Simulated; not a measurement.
# Abstraction of H: BHF2 + B(CH2)(CH3)(NH2) → BF2 + B(CH3)2(NH2)

Species: BHF2 `FBF`, singlet; B(CH2)(CH3)(NH2), doublet; BF2 `F[B]F`, doublet; B(CH3)2(NH2), singlet. A radical takes H: the energy is the difference in strength between the B–H bond broken and the C–H bond made.

Shapes, held fixed at every level: PBE0-D4/def2-TZVP. Flexible molecules stand in one conformer, not always the lowest. Programs: an electronic-structure code. The zero-point and thermal change to 298 K, harmonic and unscaled (PBE0-D4/def2-TZVP), is +6.1 kJ/mol.

(1) Estimate ΔH(298 K) of this reaction.

## Answers

(1) The highest level, CCSD(T)/CBS estimate, gives ΔH(298 K) = +48.1 kJ/mol; the levels span +36.2 to +57.8. The column of differences is taken from that level and isn't an error. No measured value is set beside it here. Open shells run unrestricted. The CBS estimate extrapolates MP2 from def2-TZVPP and def2-QZVPP and adds CCSD(T) − MP2 in the triple-zeta set, cores frozen.

| level | kind | ΔH(298 K) (kJ/mol) | less CCSD(T)/CBS estimate |
| --- | --- | --- | --- |
| PBE-D4/def2-TZVPP | GGA | +36.2 | -11.9 |
| B3LYP-D4/def2-TZVPP | global hybrid | +50.1 | +2.0 |
| BHLYP-D4/def2-TZVPP | global hybrid | +57.8 | +9.7 |
| PBE0-D4/def2-TZVPP | global hybrid | +40.8 | -7.3 |
| r2SCAN0-D4/def2-TZVPP | global hybrid | +45.9 | -2.2 |
| wB97M-V/def2-TZVPP | range-separated hybrid | +51.2 | +3.1 |
| CCSD(T)/CBS estimate | coupled cluster or CI | +48.1 | 0.0 |

Time and hardware: 28 of the runs behind this (inputs of 3 to 12 atoms) took 0.6 s to 3.2 min of wall time each (median 3.2 s), on 2 to 4 threads of Arm Neoverse V1 (where recorded). For example: PBE0-D4/def2-TZVPP single point (4 runs), 0.6 to 3.4 s each; PBE0-D4/def2-TZVP vibrational analysis (4 runs), 7 s to 3.2 min each. Each time covers all that its run computed. Some hosts were shared with other jobs. The program was a development build.
